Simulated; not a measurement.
Values are calculated unless marked as measured or tabulated.
Question: Coherent X-ray form factor from a spherical all-electron density. Level of theory: Dirac Kohn-Sham, Slater X-alpha with alpha = 1.042, spin-unpolarised, spherical densities, finite nucleus; Fermi nuclear charge, rms radius of each element as measured or else 0.836 A^(1/3) + 0.57 fm (a radial shooting solver on a logarithmic mesh with Libxc functionals).

sin(theta)/lambda (1/angstrom),f0 (electrons)
0.05,86.971
0.1,84.164
0.15,80.233
0.2,75.863
0.25,71.542
0.3,67.514
0.4,60.528
0.5,54.663
0.6,49.554
0.8,41.127
1,34.716
1.25,28.557
1.5,23.704
2,17.285

The species is in the configuration that NIST lists as its ground one. Which atom or ion scatters so?

Answer: The thorium ion Th2+, [Rn] 5f1 6d1. Extrapolating in s^2 from the first two rows gives f0(0) = 87.9, near the electron count 88; among species with that count, the fall with angle is slower the higher Z, and the table is that of Z = 90; from so few rows the species is fixed only to a neighbour or two.

Run time: the calculation behind this took 0.19 s of wall time on one thread (processor not recorded).
